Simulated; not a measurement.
Values are calculated unless marked as measured or tabulated.
Problem. These are the eigenvalues of the occupied orbitals of an atom or ion with whole-number occupations (hartree). Level of theory: scalar-relativistic Kohn-Sham, r2SCAN, spin-polarised, spherical densities, finite nucleus; meta-GGA in the generalised Kohn-Sham scheme; Fermi nuclear charge, rms radius of each element as measured or else 0.836 A^(1/3) + 0.57 fm (a radial shooting solver on a logarithmic mesh with Libxc functionals).

| orbital | eigenvalue |
|---|---|
| 1s down | -5620.183 |
| 1s up | -5620.183 |
| 2s up | -1180.342 |
| 2s down | -1180.340 |
| 2p up | -960.7069 |
| 2p down | -960.7043 |
| 3s up | -383.4836 |
| 3s down | -383.3782 |
| 3p up | -323.3639 |
| 3p down | -323.2465 |
| 3d up | -280.0262 |
| 3d down | -279.9345 |
| 4s up | -168.9399 |
| 4s down | -168.7977 |
| 4p up | -147.6993 |
| 4p down | -147.5737 |
| 4d up | -130.4961 |
| 4d down | -130.3658 |
| 4f up | -115.5809 |

Which element is it, and in what charge state? The configuration may be excited. Open shells, if any, are filled with parallel spins first.

Solution. Z = 102, nobelium, charge +55: No55+ in [Kr] 4d10 4f1. The list shows which subshells hold electrons but not how many an open one holds; the 1s level, -5620.2 hartree, gives Z - s = 106.0 by -(Z - s)^2/2, which with screening and relativity narrows Z to a few neighbours, and the depths of the outer levels then fix element, charge and occupations together.

Run time: the calculation behind this took 0.2 s (wall time) on one thread (processor not recorded).
